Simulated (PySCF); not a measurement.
The vertical singlet excitations below were computed for one of the candidates. Computed with TDDFT CAM-B3LYP/def2-SVPD, vertical, gas phase, core orbitals frozen in the response in PySCF. Geometries: GFN2-xTB, one conformer each.

| state | E (eV) | f |
| --- | --- | --- |
| S1 | 3.74 | 0.0000 |
| S2 | 4.78 | 0.0001 |
| S3 | 5.18 | 0.212 |
| S4 | 5.61 | 0.106 |
| S5 | 7.04 | 0.0000 |
| S6 | 7.71 | 0.0012 |
| S7 | 7.82 | 0.100 |
| S8 | 7.88 | 0.0007 |

Task: Which structure fits? All have the formula C5H3FO.
A. `O=CC1=CC/1=C\F`
B. `C=Cc1c(F)c1=O`
C. `O=CC1=CC/1=C/F`
D. `C#CC(=O)C(=C)F`
E. `CC#CC(F)=C=O`

Result: D. Its S1 lies at 3.74 eV; the nearest of the others has S1 at 3.24 eV. S1 is HOMO-1→LUMO (93%). Löwdin shares by element: HOMO carbon 65% or more, fluorine 15%, oxygen 10%; LUMO carbon 50% or more, oxygen 23% (atoms not listed hold the other 27%). At the same level the other candidates give, for their lowest levels:
- `O=CC1=CC/1=C\F`: 3.24 eV (f 0.094); 3.44 eV (f 0.000); 5.58 eV (f 0.000); 5.97 eV (f 0.001); 6.51 eV (f 0.300); T1 2.06 eV; HOMO -7.92, LUMO -1.88 eV
- `C=Cc1c(F)c1=O`: 4.42 eV (f 0.001); 5.63 eV (f 0.429); 6.16 eV (f 0.001); 6.43 eV (f 0.031); 6.80 eV (f 0.000); T1 3.41 eV; HOMO -8.90, LUMO -1.03 eV
- `O=CC1=CC/1=C/F`: 3.17 eV (f 0.083); 3.37 eV (f 0.000); 5.60 eV (f 0.000); 6.00 eV (f 0.006); 6.45 eV (f 0.001); T1 2.03 eV; HOMO -7.90, LUMO -1.92 eV
- `CC#CC(F)=C=O`: 2.35 eV (f 0.000); 5.23 eV (f 0.007); 5.38 eV (f 0.000); 5.86 eV (f 0.000); 6.49 eV (f 0.000); T1 1.97 eV; HOMO -7.82, LUMO -1.24 eV

Shape of the structure used: `[CH:1]#[C:2][C:3](=[O:4])[C:5](=[CH2:6])[F:7]`: C2–C3–C5–C6 180°.
Triplets come from the Tamm–Dancoff approximation.

Run times: 5 timed runs behind this (TDDFT CAM-B3LYP/def2-SVPD; inputs of 10 atoms) took 21 to 34 s of wall time each (median 24 s), on one thread of Arm Neoverse N1 or Arm Neoverse V2. The hosts were shared, so the times are rough.
